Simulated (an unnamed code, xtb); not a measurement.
# BH6SbSi2: which of two structures lies lower

Structure X is `B1[SiH2][SbH][SiH2]1`, a singlet and structure Y is a singlet given by its coordinates. Both are isolated molecules in the gas phase, relaxed with B3LYP-D3(BJ)/def2-SVP.

X (Å):

| atom | x (Å) | y (Å) | z (Å) |
| --- | --- | --- | --- |
| B | 1.0263 | 0.6981 | 1.0749 |
| Sb | -0.2156 | -1.4359 | -0.2445 |
| Si | -0.7871 | 1.0779 | 0.4757 |
| Si | 2.1183 | -0.1269 | -0.3102 |
| H | -1.9384 | 1.2627 | 1.4002 |
| H | 3.3411 | -0.9267 | -0.0278 |
| H | -1.0490 | 1.7324 | -0.8367 |
| H | -0.0300 | -2.0333 | 1.3576 |
| H | 2.1429 | 0.4087 | -1.7001 |
| H | 1.2010 | 0.3714 | 2.2219 |

Y (Å):

```xyz
10

B     0.1978    2.2778   -0.0869
Sb    0.5382    4.4321   -1.3144
Si   -0.4707    2.3369   -2.1875
Si    2.1278    2.6669   -0.2614
H     0.2233    1.3552   -3.0673
H    -1.9445    2.2278   -2.3558
H    -0.0283    1.2713   -0.8475
H    -0.5693    2.2651    0.8342
H     2.8932    3.2799    0.8559
H     3.0001    1.8532   -1.1530
```

Close contacts (Å): B1–Sb2 2.50, B1–Si3 2.21, B1–Si4 1.98, Sb2–Si3 2.48, Sb2–Si4 2.60, B1–H7 1.28, B1–H8 1.20, Si3–H5 1.49, Si3–H6 1.49, Si3–H7 1.77, Si4–H9 1.49, Si4–H10 1.49.

Energies in hartree; the thermal terms are from B3LYP-D3(BJ)/def2-SVP harmonic frequencies (ideal gas, rigid rotor, one conformer each, 298.15 K, 1 atm) and include the zero-point energy:

|  | X | Y |
| --- | --- | --- |
| E, CCSD(T)/def2-SVP | −845.544836 | −845.541369 |
| E, MP2/def2-SVP | −845.466472 | −845.468869 |
| E, MP2/def2-TZVPP | −846.006628 | −846.014114 |
| zero-point energy | 0.053580 | 0.055452 |
| H(298 K) − E | 0.061680 | 0.063292 |
| G(298 K) − E | 0.021575 | 0.023777 |

Problem. Correct the CCSD(T) difference for the basis set by the MP2 change, then work out ΔE, ΔE₀, ΔH and ΔG for X → Y in kcal/mol (1 Eh = 627.51 kcal/mol) and the equilibrium ratio [Y]/[X].

Solution. 1. Differences Y − X: CCSD(T) +0.003467, MP2 in the small set −0.002397, MP2 in the large set −0.007486 Eh.
2. ΔE = +0.003467 + (−0.007486 − (−0.002397)) = −0.001622 Eh = −1.02 kcal/mol.
3. ΔE₀ = ΔE + ΔZPE = −0.001622 + (+0.001872) Eh = +0.16 kcal/mol.
4. ΔH = ΔE + (+0.001612) Eh = −0.01 kcal/mol.
5. ΔG = ΔE + (+0.002202) Eh = +0.36 kcal/mol, so ΔS = (ΔH − ΔG)/T = −5.2 J/(mol K).
6. kT = 0.9442 mEh, so K = [Y]/[X] = exp(−ΔG/kT) = exp(−0.61) ≈ 0.54.

The two are too close for this level to say which is favoured. An error of 1 kcal/mol in ΔG would change K by a factor of 5.4. The basis-set step is large, which makes the value less sure. B3LYP-D3(BJ)/def2-SVP, HF/def2-SVP, CCSD(T)/def2-SVP gave ΔE the other sign. Mirror images and further conformers aren't counted.

Other levels gave ΔE = +3.7 (B3LYP-D3(BJ)/def2-SVP); +9.6 (HF/def2-SVP); −1.5 (MP2/def2-SVP); +2.2 (CCSD(T)/def2-SVP) kcal/mol. The correlated steps freeze 15 core orbitals; the filled d shell of Sb is correlated, in a basis made for valence electrons. Atoms past krypton carry core potentials in the def2 sets, without spin–orbit terms. Programs: unnamed code.

Hardware: 12 runs behind this (inputs of 10 atoms), on 2 threads of Intel Xeon 6975P-C (Granite Rapids). The unnamed code was a development build.
